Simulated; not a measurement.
The neptunium ion Np78+, 15 electrons, occupied as [Ne] 3s2 3p3 (the NIST ground configuration).

Method: scalar-relativistic Kohn-Sham, r2SCAN, spin-unpolarised, spherical densities, finite nucleus; meta-GGA in the generalised Kohn-Sham scheme; Fermi nuclear charge, rms radius 5.7436 fm; computed with a radial shooting solver on a logarithmic mesh with Libxc functionals.

Energy parts (hartree):
total: -20677.4345
kinetic: 25602.6811
electron-nucleus: -47662.7397
Hartree: 1599.7836
exchange-correlation: -217.1596

Orbitals (lengths in bohr, moments of r in powers of bohr):
orbital,occ.,eigenvalue (hartree),<r>
1s,2,-4648.632,0.01343
2s,2,-1082.568,0.05584
2p,6,-941.9465,0.05200
3s,2,-433.6588,0.1364
3p,3,-393.0330,0.1379
3d,0,-365.4785,0.1229
4s,0,-227.9340,0.2562
4p,0,-211.6154,0.2635

The highest occupied level is 3p at -10695.0 eV. The density falls to 0.001 e/bohr^3 at r = 0.44 bohr. The electron density at the nucleus is 7.442e+06 e/bohr^3 (large components only).

The calculation behind this took 0.06 s of wall time on one thread (processor not recorded).
